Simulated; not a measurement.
Reaction (redistribution): `F[SiH2]N[SiH2]Cl` + `B[SiH2]C[SiH3]` → `B[SiH2]N[SiH2]F` + `[SiH3]C[SiH2]Cl`

Gas-phase electronic energies from the program, PBE0-D4/def2-TZVP geometries. CCSD(T)/CBS adds triple-zeta CCSD(T) − MP2 to the extrapolated MP2 energy (def2 sets, frozen cores). Functionals use def2-TZVPP. B3LYP here is the variant with VWN-RPA as its local correlation; programs differ in this. One conformer a species, not always the lowest.

```csv
level,ΔE (kcal/mol),difference from CCSD(T)/CBS
PBE-D4,1.7,-1.1
r2SCAN-D4,1.6,-1.2
PBE0-D4,2.1,-0.7
B3LYP-D4,2.9,0.1
ωB97X-V,2.1,-0.7
ωB97M-V,1.7,-1.1
B2PLYP,3.4,0.6
PBE,2.4,-0.4
r2SCAN,1.8,-1.0
PBE0,2.7,-0.1
B3LYP,4.1,1.3
HF/def2-TZVPP,7.0,4.2
MP2/def2-TZVPP,2.5,-0.3
SCS-MP2/def2-TZVPP,3.3,0.5
CCSD/def2-TZVPP,3.5,0.7
CCSD(T)/def2-TZVPP,2.8,0.0
HF/def2-QZVPP,7.1,4.3
MP2/def2-QZVPP,2.5,-0.3
SCS-MP2/def2-QZVPP,3.3,0.5
HF/CBS(def2),7.1,4.3
MP2/CBS(def2),2.5,-0.3
CCSD/CBS(def2),3.5,0.7
CCSD(T)/CBS,2.8,0
```

Largest T1 diagnostic among the species: 0.012.

In def2-TZVPP, CCSD(T) changes the Hartree–Fock value by −4.2 kcal/mol (the triples alone add −0.7 kcal/mol) and MP2 changes it by −4.6 kcal/mol. The D4 term adds −1.2 kcal/mol with B3LYP and −0.5 kcal/mol with PBE0; it sums over pairs of atoms, weighted by their polarisabilities, and B3LYP, whose exchange is more repulsive, gets the larger term.

CCSD(T)/CBS has its own doubt, a few kJ/mol and more with outer-core shells, so smaller differences from it don't rank the levels.

Wall-clock times of runs on species here (10 to 13 atoms): PBE-D4/def2-TZVPP single point (4 runs), 2.2 to 4.1 s each; r2SCAN-D4/def2-TZVPP single point (4 runs), 4.3 to 8 s each; MP2/def2-QZVPP single point (4 runs), 16 to 32 s each; PBE0-D4/def2-TZVP vibrational analysis (3 runs), 1.9 to 3.5 min each. They ran on 4 threads of Arm Neoverse V1 (where recorded). Some hosts were shared with other jobs. The program was a development build.
